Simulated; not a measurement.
Reactions of `[F][Al]([F])[SiH3]`.

Computed with an electronic-structure code on PBE0-D4/def2-TZVP structures; ΔE is electronic, products minus reactants. CBS: MP2 limit from def2 TZ/QZ plus the TZ coupled-cluster correction, frozen cores. This one scheme is used for every species. Functionals use def2-TZVPP. B3LYP here is the variant with VWN-RPA as its local correlation; programs differ in this. Elements past krypton have def2 core potentials. For Br, I, Se outer-core shells are correlated without core-valence functions, which leaves a few kJ/mol of doubt a bond. Scalar relativity is left out up to krypton. One conformer a species, not always the lowest. Close contacts that the SMILES don't draw, and that count in the energies: Al···F 1.99 Å in `[F][Al]([F])[S][AlH2]`.

```json
{"reaction": "`[F][Al]([F])[SiH3]` + `O=[CH][AlH][OH]` → `O=[CH][Al]([OH])[SiH3]` + `[F][AlH][F]`", "B3LYP-D4 (kcal/mol)": "0.7", "ωB97X-V (kcal/mol)": "0.7"}
{"reaction": "`[F][Al]([F])[SiH3]` + HI → `[F][Al]([F])[I]` + SiH₄", "B3LYP-D4 (kcal/mol)": "-30.2", "ωB97X-V (kcal/mol)": "-30.3"}
{"reaction": "`[F][Al]([F])[SiH3]` + ethanol → `CC[O][Al]([F])[F]` + SiH₄", "B3LYP-D4 (kcal/mol)": "-28.7", "ωB97X-V (kcal/mol)": "-27.4"}
{"reaction": "`[F][Al]([F])[SiH3]` + H₂ → `[F][AlH][F]` + SiH₄", "B3LYP-D4 (kcal/mol)": "-2.8", "ωB97X-V (kcal/mol)": "-3.0"}
{"reaction": "`[F][Al]([F])[SiH3]` + `C[SeH]` → `C[Se][SiH3]` + `[F][AlH][F]`", "B3LYP-D4 (kcal/mol)": "-11.4", "ωB97X-V (kcal/mol)": "-11.2"}
{"reaction": "`[F][Al]([F])[SiH3]` + `ClCBr` → `[SiH3]C(Cl)Br` + `[F][AlH][F]`", "B3LYP-D4 (kcal/mol)": "4.5", "ωB97X-V (kcal/mol)": "4.7"}
{"reaction": "`[F][Al]([F])[SiH3]` + `BB1CC1` → `[SiH3]BB1CC1` + `[F][AlH][F]`", "B3LYP-D4 (kcal/mol)": "2.3", "ωB97X-V (kcal/mol)": "3.1"}
{"reaction": "`[F][Al]([F])[SiH3]` + `COB(N)Br` → `NB(Br)O[SiH3]` + `[CH3][Al]([F])[F]`", "B3LYP-D4 (kcal/mol)": "-43.0", "ωB97X-V (kcal/mol)": "-42.0"}
{"reaction": "`[F][Al]([F])[SiH3]` + ethane → `C[CH2][Al]([F])[SiH3]` + H–F", "B3LYP-D4 (kcal/mol)": "49.1", "ωB97X-V (kcal/mol)": "48.7"}
{"reaction": "`[F][Al]([F])[SiH3]` + `[AlH2][SH]` → `[F][Al]([F])[S][AlH2]` + SiH₄", "B3LYP-D4 (kcal/mol)": "-27.6", "ωB97X-V (kcal/mol)": "-29.2"}
```

Task: Give the CCSD(T)/CBS values in the same order. (Best estimate.)

Result: the program gave: 0.3, -32.0, -28.1, -2.6, -12.5, 3.3, 2.2, -44.5, 48.0, -30.3 kcal/mol.

Largest T1 diagnostic: 0.016, for `[SiH3]BB1CC1`.

Wall-clock times of runs on species here (2 to 13 atoms): PBE0-D4/def2-TZVPP single point (24 runs), 0.05 to 7 s each on 2 to 4 threads; B3LYP-D4/def2-TZVPP single point (24 runs), 0.1 to 10 s each on 2 to 4 threads; wB97X-V/def2-TZVPP single point (24 runs), 0.15 to 18 s each on 2 to 4 threads; PBE0-D4/def2-TZVP relaxation (24 runs), 0.15 to 87 s each on 2 to 4 threads, plus one NVIDIA H100 GPU for one of the runs; CCSD(T)/def2-TZVPP single point (24 runs), 0.1 s to 4.7 min each on 2 to 4 threads, plus one NVIDIA H100 GPU for 2 of the runs; PBE0-D4/def2-TZVP vibrational analysis (20 runs), 0.15 s to 4 min each on 2 to 4 threads. They ran on various AMD EPYC and Arm Neoverse processors (where recorded). Some hosts and some GPUs were shared with other jobs. The program was a development build.
